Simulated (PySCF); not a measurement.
**Er(NC)3 relaxed at several levels**

Computed with PySCF 2.14.0, def2-SVP on the ligands, density fitting, scalar-relativistic core potentials, no spin-orbit coupling, vacuum. Each row is relaxed at its own level from the same template. Distances are means of the shortest metal–ligand contacts, charges and spins Mulliken's; removal energies are rigid, with the ligand's formal charge and no counterpoise, so too large; for an anion taken off a cation in vacuum most of it is the attraction of opposite charges, and multiply charged cations can part far more cheaply with an electron moved from ligand to metal. lcecp potentials hold a fixed number of 4f electrons in the core, out of states, spins and gaps. Ligands: NC cyanide bound by N.

```tsv
level	basis on the metal	point group	M–NC (Å)	charge on M (e)	removal of one NC (eV)	strongest infrared band, degenerate modes summed (cm⁻¹)	unstable modes (below −25 cm⁻¹)
BP86	lcecp-1-SVP with ECP57	D3h	2.180	1.19	9.06	–	not given
TPSS	lcecp-1-SVP with ECP57	D3h	2.184	1.30	9.09	–	not given
```

Q: What does the calculation give for PBE0, lcecp-1-SVP with ECP57?

A: point group: D3h, M–NC (Å): 2.173, charge on M (e): 1.37, removal of one NC (eV): 9.16, strongest infrared band, degenerate modes summed (cm⁻¹): 2133, unstable modes (below −25 cm⁻¹): 0.
```xyz
7

Er    0.0000    0.0000    0.0000
N     2.1726    0.0000    0.0000
C     3.3596    0.0000    0.0000
N    -1.0863    1.8815    0.0000
C    -1.6798    2.9095    0.0000
N    -1.0863   -1.8815    0.0000
C    -1.6798   -2.9095    0.0000
```

One start shape was tried for each, so a minimum needn't be the lowest isomer.

Time and hardware: 10 timed runs behind this (inputs of 7 atoms) took 1.1 to 48 s of wall time each (median 23 s), on 2 threads of Arm Neoverse V1 or Arm Neoverse V2. The hosts were shared, so the times are rough.
